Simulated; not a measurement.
Consider the substitution at a C–C bond: `CC(C)[O][Zn][Cl]` + `N=C=CO` → `COC=C=N` + `CC[O][Zn][Cl]`.

Gas-phase electronic energies from the program, PBE0-D4/def2-TZVP geometries. CCSD(T)/CBS adds triple-zeta CCSD(T) − MP2 to the extrapolated MP2 energy (def2 sets, frozen cores). Functionals use def2-TZVPP. B3LYP here is the variant with VWN-RPA as its local correlation; programs differ in this. Scalar relativity is left out up to krypton. Each species was taken in one conformer, which may not be the lowest.

```
           level  ΔE (kJ/mol)  difference from CCSD(T)/CBS
          PBE-D4         63.0                         -2.0
       r2SCAN-D4         64.6                         -0.4
        B3LYP-D4         56.2                         -8.8
      r2SCANh-D4         64.3                         -0.7
        BHLYP-D4         54.8                        -10.2
    CAM-B3LYP-D4         55.1                         -9.9
        PBE-QIDH         62.7                         -2.3
             PBE         58.6                         -6.4
            PBE0         59.1                         -5.9
         r2SCANh         63.1                         -1.9
         r2SCAN0         62.6                         -2.4
       CAM-B3LYP         51.2                        -13.8
         LC-ωPBE         58.6                         -6.4
CCSD(T)/def2-SVP         60.6                         -4.4
   HF/def2-TZVPP         40.7                        -24.3
   MP2/CBS(def2)         68.3                          3.3
     CCSD(T)/CBS         65.0                            0
```

Largest T1 diagnostic among the species: 0.015.

The D4 term adds +7.1 kJ/mol with B3LYP and +3.8 kJ/mol with PBE0; it sums over pairs of atoms, weighted by their polarisabilities, and B3LYP, whose exchange is more repulsive, gets the larger term. Leaving LDA and LC-ωPBE aside and taking each functional with its dispersion term where it has one, the values spread over 9.8 kJ/mol, from BHLYP-D4 to r2SCAN-D4. LDA lies +11.4 kJ/mol from PBE without D4. In def2-TZVPP, CCSD(T) changes the Hartree–Fock value by +21.7 kJ/mol (the triples alone add +3.0 kJ/mol) and MP2 by +25.0 kJ/mol.

Wall times of runs on species here (7 to 13 atoms): CCSD(T)/def2-SVP single point (2 runs), 2.6 to 2.8 s each on 2 threads; BHLYP-D4/def2-TZVPP single point (4 runs), 1.4 to 9.6 s each on 2 to 4 threads, plus one NVIDIA H100 GPU for one of the runs; r2SCAN-D4/def2-TZVPP single point (4 runs), 1.9 to 13 s each on 2 to 4 threads, plus one NVIDIA H100 GPU for one of the runs; PBE0-D4/def2-TZVP vibrational analysis (4 runs), 66 s to 5.4 min each on 2 to 4 threads, plus one NVIDIA H100 GPU for one of the runs. They ran on various AMD EPYC and Arm Neoverse processors. The hosts and some GPUs were shared with other jobs. The program was a development build.
